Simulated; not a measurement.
Input (CCSD(T)/aug-cc-pV(D+d)Z):
A basis named .json is the Basis Set Exchange file of that set.

Input:
```yaml
crystal:
  periodic: [false, false, false]
  atoms:
    - {symbol: S, position_ang: [-0.00000000, -0.00000000, -0.95276010]}
    - {symbol: S, position_ang: [0.00000000, 0.00000000, 0.95276010]}
basis:
  gaussian:
    orbitals: aug-cc-pV_D+d_Z.json
magnetization: {spin_polarized: false}
correlation: {method: ccsd_t, electrons: outside_noble_gas}
output: {forces: true}
```

End of the output:

```
mean field evaluation 4: about -21633.5999 eV, gradient 1.1e0 eV
mean field evaluation 8: about -21633.6073 eV, gradient 2.1e-4 eV
mean field evaluation 16: about -21606.3481 eV, gradient 3.6e1 eV
mean field evaluation 32: about -21617.9731 eV, gradient 9.8e0 eV
mean field evaluation 64: about -21633.6073 eV, gradient 1.4e-3 eV
mean field -21633.60729382 eV, -795.0204042621 hartree, gradient 1.5e-6 eV, S^2 0.000000; 5 other end points of the search recorded, 0 dependent functions left out; unrestricted orbitals would lower it
determinant -21633.60729382 eV, -795.0204042621 hartree, with singles and doubles -21641.84052441 eV, -795.3229699058 hartree
determinant -21616.46209756 eV, -794.3903299210 hartree, with no singles and doubles
determinant -21633.60729382 eV, -795.0204042621 hartree, with singles and doubles -21641.84511933 eV, -795.3231387660 hartree
unrestricted determinant -21634.71765726 eV, -795.0612093659 hartree, S^2 1.0503
10 core orbitals not correlated
reference -21633.60729382 eV, -795.0204042621 hartree; 6, 6 occupied and 48, 48 virtual orbitals, 622 factors
densities: 0.14 GiB planned
second order -7.53636616 eV of doubles, -0.00000000 eV of singles
coupled cluster: 0.12 GiB planned
cycle   1  -8.23785997 eV  change   -3.4e-5 eV  update   2.0e-3
cycle   2  -8.23841922 eV  change   -5.6e-4 eV  update   1.5e-3
cycle   3  -8.23801634 eV  change    4.0e-4 eV  update   8.0e-4
cycle   4  -8.23812750 eV  change   -1.1e-4 eV  update   3.7e-4
cycle   5  -8.23865254 eV  change   -5.3e-4 eV  update   9.6e-5
cycle   6  -8.23880548 eV  change   -1.5e-4 eV  update   2.5e-5
cycle   7  -8.23878873 eV  change    1.7e-5 eV  update   5.5e-6
cycle   8  -8.23878576 eV  change    3.0e-6 eV  update   1.9e-6
coupled cluster: 0.12 GiB planned
perturbative correction -0.42063456 eV, -0.0154580349 hartree
the calculation of the forces begins
Total energy: -21642.26671414 eV, -795.3386320893 hartree
Atom 0 at    -0.000000    -0.000000    -0.952760 Å, force    -0.000000    -0.000000    -1.014953 eV/Å
Atom 1 at     0.000000     0.000000     0.952760 Å, force     0.000000     0.000000     1.014953 eV/Å
Dipole moment:    -0.000000    -0.000000     0.000000 e Å
```

This is an excited singlet: at this geometry the triplet lies 0.73 eV lower at CCSD(T)/CBS(aug-cc-pV(T+d)Z,aug-cc-pV(Q+d)Z).
